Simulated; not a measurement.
Two isomers of C2H7BSe: A = `CB(C)[SeH]`, B = `CCB[SeH]`.

Program: an electronic-structure code. Geometries: PBE0-D4/def2-TZVP. ΔE: electronic, gas phase. CBS: MP2 limit from def2 TZ/QZ plus the TZ coupled-cluster correction, frozen cores. Functionals use def2-TZVPP. B3LYP here is the variant with VWN-RPA as its local correlation; programs differ in this. For Se outer-core shells are correlated without core-valence functions, which leaves a few kJ/mol of doubt a bond. Scalar relativity is left out up to krypton. One conformer a species, not always the lowest.

A:

Z-matrix (Å, degrees):
```
C
B 1 1.567
H 1 1.091 2 115.6
H 1 1.097 2 108.5 3 121.0
H 1 1.095 2 110.5 3 -123.7
C 2 1.564 1 121.6 3 170.7
Se 2 1.936 1 116.4 3 -8.5
H 6 1.091 2 115.3 1 163.5
H 6 1.095 2 111.4 1 38.9
H 6 1.098 2 107.8 1 -76.7
H 7 1.469 2 97.6 1 -178.4
```

B:

Z-matrix (Å, degrees):
```
C
C 1 1.529
H 1 1.093 2 111.2
H 1 1.093 2 111.5 3 120.0
H 1 1.092 2 111.2 3 -119.6
B 2 1.559 1 114.0 3 64.8
H 2 1.094 1 110.7 3 -63.2
H 2 1.102 1 108.7 3 -178.6
Se 6 1.915 2 125.5 1 -139.0
H 6 1.197 2 121.6 1 42.5
H 9 1.472 6 97.4 2 1.9
```

(1) Which is lower in electronic energy at CCSD(T)/CBS, and by how much? (Estimate.)

(2) Give E(B) − E(A) in kJ/mol with CCSD/def2-TZVPP, B2PLYP, B3LYP, HF/def2-TZVPP, ωB97M-V, MP2/def2-TZVPP, PBE0-D4. (An estimate is asked.)

Largest T1 diagnostic: 0.011.

Results:

(1) The calculation gave: A, by 55.9 kJ/mol.

(2) The program gave: CCSD/def2-TZVPP 54.4, B2PLYP 55.5, B3LYP 54.8, HF/def2-TZVPP 51.0, ωB97M-V 57.9, MP2/def2-TZVPP 57.5, PBE0-D4 57.9. None reverses the order clearly.

In def2-TZVPP, CCSD(T) changes the Hartree–Fock value by +3.8 kJ/mol (the triples alone add +0.4 kJ/mol) and MP2 changes it by +6.5 kJ/mol.

Wall-clock times of runs on species here (11 atoms): PBE0-D4/def2-TZVPP single point (2 runs), 2.4 to 2.9 s each; B97M-V/def2-TZVPP single point, 7.5 s; wB97M-V/def2-TZVPP single point (2 runs), 9.5 to 11 s each; PBE0-D4/def2-TZVP relaxation (2 runs), 18 to 41 s each; PBE0-D4/def2-TZVP vibrational analysis, 1.9 min; CCSD(T)/def2-TZVPP single point (2 runs), 2 to 2.5 min each. They ran on 4 threads of Arm Neoverse V1 or Arm Neoverse V2. The hosts were shared, so the times are rough. The program was a development build.
